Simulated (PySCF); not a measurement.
# [Ni(NCSe)4]2-: what the settings change

[Ni(NCSe)4]2- holds Ni(II), d8, at total charge -2. The structure is a PBE0-D3(BJ)/def2-SVP, IEF-PCM water geometry optimised for multiplicity 3; coordination tetrahedral, point group C1, metal–donor distances 1.95–1.97 Å.

```
13

Ni    0.000    0.000    0.000
N     1.372    0.890    1.059
C     2.215    1.421    1.686
Se    3.476    2.228    2.611
N     1.131   -1.133   -1.120
C     1.653   -1.886   -1.859
Se    2.467   -3.025   -2.941
N    -1.159   -1.264    0.947
C    -1.870   -2.117    1.319
Se   -2.902   -3.420    1.942
N    -1.217    0.832   -1.309
C    -1.987    1.065   -2.172
Se   -3.123    1.470   -3.462
```

Method (PySCF 2.14, density fitting): CASSCF(8,5) with orbitals averaged over all microstates of the shell, strongly contracted NEVPT2 on the averaged canonical orbitals; basis x2c-TZVPall on the metal, x2c-SVPall elsewhere; spin-free X2C; IEF-PCM water; spin-orbit coupling by state interaction with the mean-field operator over all roots.

Base run: NEVPT2 ground state 3T1-like, next 3T1-like at 2150, then 3T1-like at 3807 cm⁻¹, 10Dq(CASSCF) 3956, B(CASSCF) 1243, ζ 643 cm⁻¹, D -73.97 cm⁻¹, g 2.252 2.486 2.821, μeff(300 K) 3.75 μB.

(1) What happens with orbitals averaged over the highest spin alone?

NEVPT2 lifts 3T2-like from 3847 to 5067 cm⁻¹; on the d shell alone such lifts tend to overshoot. The geometry optimisation stopped short of its thresholds.

Answers

(1) NEVPT2 ground state 3T1-like, next 3T1-like at 2103, then 3T1-like at 3734 cm⁻¹, 10Dq(CASSCF) 3945, B(CASSCF) 1249, ζ 645 cm⁻¹, D -75.71 cm⁻¹, g 2.257 2.496 2.840, μeff(300 K) 3.77 μB.

Time and hardware: of two timed runs behind this (inputs of 13 atoms), the shorter took 94 s of wall time and the longer 97 s, on one thread of Arm Neoverse V2. The hosts were shared with other jobs, which can slow a run.
